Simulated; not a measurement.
Gd3+, configuration [Xe] 4f7.

All-electron calculation, Dirac Kohn-Sham, BLYP, spin-unpolarised, spherical densities, finite nucleus; open shells are shared between the two j in proportion to 2j + 1; Fermi nuclear charge, rms radius 5.1569 fm. Program: a radial shooting solver on a logarithmic mesh with Libxc functionals.

Energy parts (eV):
total: -306907.35
kinetic: 334639.82
electron-nucleus: -752340.07
Hartree: 117595.03
exchange-correlation: -6802.14

Orbitals (lengths in bohr, moments of r in powers of bohr; <r^-3> diverges for s and p1/2):
orbital,occ.,eigenvalue (eV),<1/r>,<r^-3>
1s1/2,2,-50073.38,71.65,-
2s1/2,2,-8284.843,17.10,-
2p1/2,2,-7869.220,17.08,-
2p3/2,4,-7173.119,15.09,9906
3s1/2,2,-1855.742,6.230,-
3p1/2,2,-1675.432,6.146,-
3p3/2,4,-1532.658,5.643,2100
3d3/2,4,-1220.914,5.521,352.8
3d5/2,6,-1189.802,5.396,313.6
4s1/2,2,-393.4595,2.605,-
4p1/2,2,-323.2517,2.499,-
4p3/2,4,-291.4432,2.328,468.7
4d3/2,4,-175.7102,2.110,66.86
4d5/2,6,-169.9609,2.068,58.61
5s1/2,2,-74.3839,1.008,-
5p1/2,2,-54.8126,0.8959,-
5p3/2,4,-50.2883,0.8374,65.98
4f5/2,3,-33.9078,1.541,8.337
4f7/2,4,-33.1450,1.523,8.041

The highest occupied level is 4f7/2 at -33.145 eV. The density falls to 0.001 e/bohr^3 at r = 3.26 bohr.

Timing: the run behind this took 0.19 s (wall time) on one thread (processor not recorded).
